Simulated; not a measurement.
Ionisation ladder of terbium, from Tb to Tb21+. Each ion is in the ground configuration listed by NIST, and IE = E(next ion) - E(this ion). All-electron calculation, Dirac Kohn-Sham, relativistic LDA (MacDonald-Vosko exchange, VWN5 correlation), spin-unpolarised, spherical densities, finite nucleus; open shells fill j = l - 1/2 first; Fermi nuclear charge, rms radius 5.06 fm. Program: a radial shooting solver on a logarithmic mesh with Libxc functionals.

| species | configuration | IE, Delta-SCF (eV) | -e(HOMO) (eV) | HOMO | IE, NIST (eV) | kind | error (eV) |
|---|---|---|---|---|---|---|---|
| Tb | [Xe] 4f9 6s2 | 6.353 | 2.883 | 4f7/2 | 5.864 | exp. | +0.489 |
| Tb+ | [Xe] 4f9 6s1 | 11.693 | 8.976 | 6s1/2 | 11.51 | semi-emp. | +0.180 |
| Tb2+ | [Xe] 4f9 | 25.191 | 16.747 | 4f7/2 | 21.82 | semi-emp. | +3.371 |
| Tb3+ | [Xe] 4f8 | 43.992 | 34.145 | 4f7/2 | 39.33 | semi-emp. | +4.662 |
| Tb4+ | [Xe] 4f7 | 74.065 | 54.240 | 4f7/2 | - |  | - |
| Tb5+ | [Kr] 4d10 4f7 5s2 5p5 | 99.787 | 70.602 | 4f7/2 | 90 | theory | +9.787 |
| Tb6+ | [Kr] 4d10 4f8 5s2 5p3 | 93.587 | 82.026 | 4f7/2 | 108 | theory | -14.413 |
| Tb7+ | [Kr] 4d10 4f7 5s2 5p3 | 120.25 | 105.48 | 4f7/2 | 125 | theory | -4.8 |
| Tb8+ | [Kr] 4d10 4f7 5s2 5p2 | 136.87 | 123.90 | 4f7/2 | 143 | theory | -6.1 |
| Tb9+ | [Kr] 4d10 4f6 5s2 5p2 | 163.49 | 151.18 | 4f5/2 | 168 | theory | -4.5 |
| Tb10+ | [Kr] 4d10 4f6 5s2 5p1 | 181.38 | 171.69 | 4f5/2 | 186 | theory | -4.6 |
| Tb11+ | [Kr] 4d10 4f6 5s2 | 207.50 | 192.76 | 4f5/2 | 216 | theory | -8.5 |
| Tb12+ | [Kr] 4d10 4f5 5s2 | 238.00 | 222.50 | 4f5/2 | 250 | theory | -12.0 |
| Tb13+ | [Kr] 4d10 4f4 5s2 | 276.67 | 253.74 | 4f5/2 | 273 | theory | +3.7 |
| Tb14+ | [Kr] 4d10 4f5 | 285.51 | 269.27 | 4f5/2 | 294 | theory | -8.5 |
| Tb15+ | [Kr] 4d10 4f4 | 318.94 | 302.00 | 4f5/2 | 325 | theory | -6.1 |
| Tb16+ | [Kr] 4d10 4f3 | 353.72 | 336.11 | 4f5/2 | 358 | theory | -4.3 |
| Tb17+ | [Kr] 4d10 4f2 | 389.81 | 371.55 | 4f5/2 | 393 | theory | -3.2 |
| Tb18+ | [Kr] 4d10 4f1 | 427.18 | 408.29 | 4f5/2 | 427 | theory | +0.6 |
| Tb19+ | [Kr] 4d10 | 614.05 | 594.72 | 4d5/2 | 613 | theory | +1.1 |
| Tb20+ | [Kr] 4d9 | 653.15 | 633.49 | 4d5/2 | 651 | theory | +2.1 |
| Tb21+ | [Kr] 4d8 | 692.90 | 672.92 | 4d5/2 | 690 | theory | +2.9 |

Reference values: NIST Atomic Spectra Database (exp. = measured, semi-emp. = semi-empirical, theory = theoretical value adopted there). Errors are taken from the NIST values before rounding. The ionisation energy per charge of the ion left behind rises most, in proportion, at Tb2+ ([Xe] 4f9), from 5.847 to 8.397 eV. Against the entries that are not theoretical the mean signed error is +9.3 % and the largest +15.5 %. Spin polarisation and multiplet splitting are left out, so open shells lie too high by an amount that depends on their filling. Where the value falls from one ion to the next, the NIST configurations are not the lowest of this model.

Beside tabulated values, note that spin-unpolarised runs miss the spin-polarisation part of the exchange energy of open shells. No tabulated value is given for the 4+ ions of Nd, Pm and Eu to Yb, where it belongs to another shell than the one emptied here.

Cost: 23 timed runs behind this needed 0.09 to 0.17 s of wall time each (median 0.12 s), on one thread (processor not recorded).
